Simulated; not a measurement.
`N/C(O)=N\[SiH3]` + `O=C1CO1` → `O=C1OC1[SiH3]` + `N=C(N)O`  (formal exchange of groups at the Si–N bond)

Isolated molecules relaxed with PBE0-D4/def2-TZVP; ΔE leaves out vibrations. CBS: MP2 limit from def2 TZ/QZ plus the TZ coupled-cluster correction, frozen cores. One conformer a species, not always the lowest.

```
          species  CCSD(T)/CBS(def2) energy (Eh)
`N/C(O)=N\[SiH3]`                     -515.33949
        `O=C1CO1`                     -227.58978
  `O=C1OC1[SiH3]`                     -517.86788
        `N=C(N)O`                     -225.03467
```

Task: Work out ΔE.

Result: ΔE = (-517.86788) + (-225.03467) − (-515.33949) − (-227.58978) = 0.02672 Eh = +70.2 kJ/mol.

Largest T1 diagnostic among the species: 0.017.

In def2-TZVPP, CCSD(T) changes the Hartree–Fock value by −12.1 kJ/mol (the triples alone add −1.4 kJ/mol) and MP2 changes it by −7.5 kJ/mol. From PBE to PBE0 (25 % exact exchange), in def2-TZVPP and without D4, ΔE moves by +5.0 kJ/mol.

Wall times of runs on species here (6 to 11 atoms): PBE0-D4/def2-TZVPP single point (4 runs), 1.1 to 4.1 s each; CCSD(T)/def2-TZVPP single point (4 runs), 13 s to 2.6 min each. They ran on 2 to 4 threads of various Arm Neoverse and Intel Xeon processors. The hosts were shared, and the program was a development build.
